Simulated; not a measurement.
Valence configurations of Lr2+ (all share [Rn]). Calculated with a radial shooting solver on a logarithmic mesh with Libxc functionals: scalar-relativistic Kohn-Sham, LDA (Slater exchange, Perdew-Wang correlation), spin-polarised, spherical densities, point nucleus; open shells are filled with parallel spins first (spin-orbit coupling, left out, can overturn this in heavy ions). Energies are relative to 5f14 7s1; eigenvalues in eV for spin up.

valence       E (eV)  moment (Bohr magnetons)    e(5f)    e(6d)    e(7p)    e(7s)
5f14 7s1       0.000                        1  -28.486        -        -  -19.013
5f14 7p1       6.968                        1  -30.325        -  -13.056        -
5f13 7s2      12.569                        1  -35.886        -        -  -20.487
5f12 7s2 7p1  38.397                        3  -45.429        -  -14.943  -23.462
5f13 6d1 7s1  13.856                        3  -34.111  -18.005        -  -20.214
5f13 7p2      27.474                        3  -39.407        -  -14.998        -
5f13 6d1 7p1  21.374                        3  -35.905  -19.306  -13.691        -
5f13 7s1 7p1  19.566                        3  -37.665        -  -14.219  -22.064
5f14 6d1       2.937                        1  -26.947  -15.134        -        -
5f12 6d2 7p1  38.827                        5  -41.533  -21.045  -14.201        -

NIST lists [Rn] 5f14 7s1 as the ground configuration; this level of theory agrees among the configurations tried. The energies are those of spherical high-spin densities, not of single terms.

Run times: 10 timed runs behind this needed 0.39 to 0.57 s of wall time each (median 0.45 s), on one thread (processor not recorded).
